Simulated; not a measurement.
Results of a calculation; reference values are marked as such.
Charge is removed step by step from the 7s1/2 level of neutral tennessine, starting from [Rn] 5f14 6d10 7s2 7p5. Level of theory: Dirac Kohn-Sham, PBE, spin-unpolarised, spherical densities, finite nucleus; open shells fill j = l - 1/2 first; Fermi nuclear charge, rms radius 6.13 fm (estimated from 0.836 A^(1/3) + 0.57 fm) (a radial shooting solver on a logarithmic mesh with Libxc functionals).

removed (e)  E - E(0) (eV)  eigenvalue (eV)  E minus straight line (eV)
0                    0.000          -23.499                       0.000
0.1                  2.394          -24.385                      -0.419
0.2                  4.878          -25.287                      -0.748
0.3                  7.452          -26.204                      -0.986
0.4                 10.119          -27.134                      -1.132
0.5                 12.879          -28.077                      -1.184
0.6                 15.735          -29.031                      -1.142
0.7                 18.686          -29.997                      -1.003
0.8                 21.734          -30.974                      -0.767
0.9                 24.881          -31.960                      -0.433
1                   28.127          -32.956                       0.000

Removing the whole electron costs 28.127 eV by Delta-SCF, against 23.499 eV from minus the eigenvalue at the starting occupation. Slater's transition state (half an electron removed) gives 28.077 eV. Integrating minus the eigenvalue over the occupation (Janak's theorem) gives 28.127 eV. The mean slope of the eigenvalue, de/dn, is 9.46 eV per electron.

Timing: 11 timed runs behind this took 0.19 to 0.2 s of wall time each (median 0.2 s), on one thread (processor not recorded).
